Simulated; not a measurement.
Results of a calculation; reference values are marked as such.
Species: Cm73+. Configuration: [Ar] 3d5. Level of theory: non-relativistic Kohn-Sham, LDA (Slater exchange, Perdew-Wang correlation), spin-unpolarised, spherical densities, point nucleus; relativity is left out, which matters for an element this heavy (a radial shooting solver on a logarithmic mesh with Libxc functionals).

Normalised radial functions P(r) = r R(r), r in bohr:

```
   r/bohr * 3d (the largest magnitude, 2.9, reaches the edge; | marks zero)
0.0008358 *
 0.001063 *
  0.00134 *
 0.001703 *
 0.002148 *
 0.002731 *
 0.003444 *
 0.004378 *
 0.005566 *
 0.007019 *
 0.008923 |*
  0.01125 |*
  0.01431 | *
  0.01804 |   *
  0.02293 |     *
  0.02892 |          *
  0.03677 |                *
  0.04674 |                          *
  0.05895 |                                    *
  0.07494 |                                               *
   0.0945 |                                                      *
   0.1201 |                                                      *
   0.1515 |                                             *
   0.1926 |                              *
   0.2429 |               *
   0.3088 |     *
   0.3925 |*
    0.495 *
   0.6293 *
   0.7936 *
```

3d: eigenvalue -9113.2 eV, 0 radial nodes, <r> = 0.126 bohr, 90 % of the charge inside 0.192 bohr.

Run time: the calculation behind this took 0.06 s on one thread (processor not recorded).
